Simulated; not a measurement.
Reaction (redistribution): `O[SiH2][AlH][SiH3]` + `C#C[CH](C)[SnH3]` → `C#C[SiH2][AlH][SiH3]` + `C[CH](O)[SnH3]`

Calculated with an electronic-structure code (gas phase, PBE0-D4/def2-TZVP geometries, no zero-point term in ΔE). CCSD(T)/CBS is the MP2 limit (def2-TZVPP, def2-QZVPP) plus CCSD(T) − MP2 in def2-TZVPP, frozen cores. DFT in def2-TZVPP. B3LYP here is the variant with VWN-RPA as its local correlation; programs differ in this. def2 core potentials past Kr. For Sn outer-core shells are correlated without core-valence functions, which leaves a few kJ/mol of doubt a bond. Each species was taken in one conformer, which may not be the lowest.

**Question.** Is it downhill or uphill in electronic energy at CCSD(T)/CBS, and by how much? (Best estimate.)

**Answer.** The program gave: Uphill: ΔE = +1.08 eV.

**Question.** What do these levels give: PBE0-D4, B3LYP, HF/def2-TZVPP, SCS-MP2/def2-TZVPP, MP2/CBS(def2), CCSD/CBS(def2)? (An estimate is asked.)

**Answer.** The calculation gave: PBE0-D4 0.93, B3LYP 1.14, HF/def2-TZVPP 1.50, SCS-MP2/def2-TZVPP 1.17, MP2/CBS(def2) 1.14, CCSD/CBS(def2) 1.18 eV.

Largest T1 diagnostic among the species: 0.015.

In def2-TZVPP, CCSD(T) changes the Hartree–Fock value by −0.45 eV (the triples alone add −0.10 eV) and MP2 changes it by −0.39 eV. The D4 term adds −0.05 eV with B3LYP and −0.03 eV with PBE0; it sums over pairs of atoms, weighted by their polarisabilities, and B3LYP, whose exchange is more repulsive, gets the larger term.

Wall-clock times of runs on species here (11 to 13 atoms): PBE0-D4/def2-TZVPP single point (4 runs), 1.7 to 3 s each on 2 to 4 threads, plus one NVIDIA H100 GPU for one of the runs; PBE0-D4/def2-TZVP vibrational analysis, 2 min on 4 threads. They ran on various AMD EPYC and Arm Neoverse processors (where recorded). Some hosts and some GPUs were shared, and the program was a development build.
